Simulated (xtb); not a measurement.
Intended: C$_{4}$H$_{12}$Al$_{2}$Br$_{2}$, singlet, at a GFN2-xTB geometry (such geometries of metal compounds can be far from the true shape), GFN2-xTB with ALPB(water) (xtb).

The xtb input:
```
$ xtb mol.xyz --gfn 2 --chrg 0 --uhf 0 --alpb water --json

# file mol.xyz
20

Al    1.73822706   -0.03119303   -0.00916176
Al   -1.73928670    0.03125345    0.01582150
Br    0.03181341    1.79302517   -0.00486025
C     2.37860907   -0.04005405    1.86693358
H     2.96615857   -0.93392873    2.10602438
H     1.56381633   -0.00661354    2.60489542
H     3.02531092    0.81564970    2.09249500
C     2.37205099   -0.04734998
H     2.95717770   -0.94354009   -2.12376564
H     3.01913114    0.80609106   -2.11968892
H     1.55429327   -0.01658437   -2.62191735
Br   -0.03215071   -1.79288921   -0.00504501
C    -2.35049493    0.03627988    1.90171387
H    -2.97321386   -0.83321561    2.14193720
H    -2.95442259    0.91741663    2.14677578
H    -1.52283882    0.02519247    2.62598453
C    -2.39800678    0.05055823   -1.85363525
H    -3.06046172   -0.79360274   -2.07622148
H    -1.58981362    0.00602273   -2.59827157
H    -2.97250685    0.95496401   -2.08526019
```

It wrote (shortened):

```
########################################################################
[ERROR] Program stopped due to fatal error
-2- reading geometry input 'mol.xyz' failed
-1- Error: Could not parse coordinates from xyz file
  --> mol.xyz:10:31
   |
10 | C     2.37205099   -0.04734998
   |                               ^ expected real value
   |
########################################################################
```

Task: Find the mistake and give the fix.

Result: The z coordinate of atom 8 was lost. The program stops before any SCF cycle: `-1- Error: Could not parse coordinates from xyz file`. Mend: give three coordinates.
```diff
-C     2.37205099   -0.04734998
+C      2.37205099    -0.04734998    -1.88715882
```
The mended run converges to -25.11173 Eh.
